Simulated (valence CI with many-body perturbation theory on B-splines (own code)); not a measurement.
## Ac²⁶⁺: key properties

Calculated by configuration interaction combined with many-body perturbation theory (CI+MBPT): three valence electrons over a frozen Dirac-Fock core [Kr] 4d10 4f14, a basis of 9 s, 9 p, 8 d, 6 f, 3 g, 1 h functions for each j, with the one-electron correlation potential Σ1, the two-electron term Σ2, the three-electron term Σ3, Breit, model QED; selected CI, second order for the rest, scaled by the run's own slope (own B-spline code, finite nucleus).

No measured spectrum was set against this ion. As an estimate, large intervals hold to a few tenths of a per cent, small ones and those within an open d or f shell to about a per cent. The list stops below the first excitations out of the core.

Levels are named by their leading jj configuration (3d3/2^4 stands for four electrons in 3d with j = 3/2), which in mixed levels can hold well under half, so a name can repeat and another be missing.

Rates and lifetimes use the calculated energies. Strong lines usually hold to 10 to 20 %, long lifetimes can be off by a factor of two.

Task: What is the ground level?

Result: (5s^2 5p1/2) J=1/2, composition 100 % 5s2 5p 2P°, g = 0.663.

Task: How well does LS coupling describe the low levels?

Result: Among the lowest 7 levels the leading LS term, summed over configurations, holds 78 % on average. For single configurations the figures are 77 % in LS and 98 % in jj coupling. Terms mix most in the J = 1/2 level at 487470 cm⁻¹, where the leading one holds 57 %.

Task: What is the ionisation energy?

Result: 802.25 eV; NIST lists 820 ± 40 eV (theoretical).

Task: Among levels below 1044500 cm⁻¹, which E1 lines absorb most strongly from the ground level?

Result: to (5s 5p1/2 5p3/2) J=3/2 at 10.31 nm, f = 0.661; to (5s 5p1/2 5p3/2) J=1/2 at 10.22 nm, f = 0.576; to (5s 5p1/2^2) J=1/2 at 20.51 nm, f = 0.120.

Task: Name the longest-lived excited levels whose lifetime is computed, and their main decay.

Result: (5s^2 5p3/2) J=3/2 at 452280 cm⁻¹ lives 1.09 μs, mostly by M1 to (5s^2 5p1/2) J=1/2.

Run time: the run behind this took 2.1 min (wall time) on one thread of Arm Neoverse N1. The host was shared with other jobs.
